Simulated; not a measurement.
Reactions of C₂H₆SSi, SMILES `C=C[SiH2]S`.

Gas-phase electronic energies from the program, PBE0-D4/def2-TZVP geometries. CBS: MP2 limit from def2 TZ/QZ plus the TZ coupled-cluster correction, frozen cores. This one scheme is used for every species. Functionals use def2-TZVPP. B3LYP here is the variant with VWN-RPA as its local correlation; programs differ in this. For Ge outer-core shells are correlated without core-valence functions, which leaves a few kJ/mol of doubt a bond. Scalar relativity is left out up to krypton. One conformer a species, not always the lowest.

```
                                                                 reaction  CCSD(T)/CBS(def2) (kJ/mol)
                              `C=C[SiH2]S` + CH₃NH₂ → `C=CNC` + `[SiH3]S`                           ?
                `C=C[SiH2]S` + `OCc1ccccc1` → `C=COCc1ccccc1` + `[SiH3]S`                          63
`C=C[SiH2]S` + `[SiH3]N[SiH](Cl)Cl` → `C=C[SiH2]N[SiH](Cl)Cl` + `[SiH3]S`                          -1
          `C=C[SiH2]S` + `N[SiH2][AlH2]` → `C=C[SiH2][AlH2]` + `N[SiH2]S`                           ?
    `C=C[SiH2]S` + `FC1([SiH2]Cl)BC1` → `FC1([SiH2]S)BC1` + `C=C[SiH2]Cl`                           2
             `C=C[SiH2]S` + `O[SiH](F)F` → `F[SiH](F)O[SiH2]S` + ethylene                           ?
                              `C=C[SiH2]S` + `C=N` → `C=C[SiH2]C=N` + H₂S                          73
         `C=C[SiH2]S` + `B[N](C)[GeH3]` → `BN(C)[SiH2]S` + `C=[CH][GeH3]`                         -21
                                  `C=C[SiH2]S` + H₂O → `C=C[SiH2]O` + H₂S                         -26
              `C=C[SiH2]S` + `[OH][AlH2]` → `[AlH2][O][SiH2]S` + ethylene                        -116
```

Problem. Fill in the missing values. (Best estimate.)

Solution. The calculation gave: `C=C[SiH2]S` + CH₃NH₂ → `C=CNC` + `[SiH3]S`: +40.1 kJ/mol; `C=C[SiH2]S` + `N[SiH2][AlH2]` → `C=C[SiH2][AlH2]` + `N[SiH2]S`: -10.8 kJ/mol; `C=C[SiH2]S` + `O[SiH](F)F` → `F[SiH](F)O[SiH2]S` + ethylene: -107.2 kJ/mol.

Largest T1 diagnostic: 0.013, for `FC1([SiH2]S)BC1`.

Wall-clock times of runs on species here (3 to 20 atoms): PBE0-D4/def2-TZVPP single point (27 runs), 0.2 to 7.5 s each on 2 to 6 threads, plus one NVIDIA H100 GPU for 3 of the runs; PBE0-D4/def2-TZVP vibrational analysis (20 runs), 0.8 s to 9 min each on 2 to 4 threads, plus one NVIDIA H100 GPU for 2 of the runs. They ran on various AMD EPYC and Arm Neoverse processors (where recorded). Some hosts and some GPUs were shared, and the program was a development build.
